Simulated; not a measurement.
Reactions of C₂H₇GeNO, SMILES `[CH3][GeH]([NH2])[CH]=O`.

Program: an electronic-structure code. Geometries: PBE0-D4/def2-TZVP. ΔE: electronic, gas phase. CCSD(T)/CBS adds triple-zeta CCSD(T) − MP2 to the extrapolated MP2 energy (def2 sets, frozen cores). This one scheme is used for every species. For Ge outer-core shells are correlated without core-valence functions, which leaves a few kJ/mol of doubt a bond. Scalar relativity is left out up to krypton. Each species was taken in one conformer, which may not be the lowest.

Q: Order these by ΔE at CCSD(T)/CBS, lowest first. (Best estimate.)
A. `[CH3][GeH]([NH2])[CH]=O` + `OB(O)O` → `COB(O)O` + `[NH2][GeH2][CH]=O`
B. `[CH3][GeH]([NH2])[CH]=O` + `N[SiH](O)CCl` → `[CH3][GeH]([NH2])[OH]` + `N[SiH](C=O)CCl`
C. `[CH3][GeH]([NH2])[CH]=O` + `F[Si](Cl)(Cl)Cl` → `[CH3][GeH]([Cl])[CH]=O` + `N[Si](F)(Cl)Cl`
D. `[CH3][GeH]([NH2])[CH]=O` + `NB(N)O` → `[CH3][GeH]([NH2])[NH2]` + `NB(O)C=O`
E. `[CH3][GeH]([NH2])[CH]=O` + `N=C(CF)CF` → `[CH3][GeH]([F])[CH]=O` + `N=C(CN)CF`
F. `[CH3][GeH]([NH2])[CH]=O` + `CO[SiH](O)S` → `[CH3][GeH]([NH2])[SH]` + `CO[SiH](O)C=O`
G. `[CH3][GeH]([NH2])[CH]=O` + `B[SiH2]OC` → `B[SiH2]OCC` + `[NH2][GeH2][CH]=O`
H. `[CH3][GeH]([NH2])[CH]=O` + `Cl[CH2][GeH3]` → `[CH3][GeH]([NH2])[Cl]` + `O=C[CH2][GeH3]`

A: H (-185.7 kJ/mol), E (-74.9 kJ/mol), C (-56.8 kJ/mol), F (+3.9 kJ/mol), G (+28.8 kJ/mol), D (+37.4 kJ/mol), B (+62.9 kJ/mol), A (+95.7 kJ/mol).

Largest T1 diagnostic: 0.014, for `NB(O)C=O`.

Wall-clock times of runs on species here (5 to 14 atoms): PBE0-D4/def2-TZVP relaxation (24 runs), 8.5 s to 5.6 min each on 2 to 4 threads, plus one NVIDIA H100 GPU for one of the runs; PBE0-D4/def2-TZVP vibrational analysis (10 runs), 47 s to 3.8 min each on 2 to 4 threads. They ran on various AMD EPYC, Arm Neoverse and Intel Xeon processors (where recorded). Some hosts and some GPUs were shared with other jobs. The program was a development build.
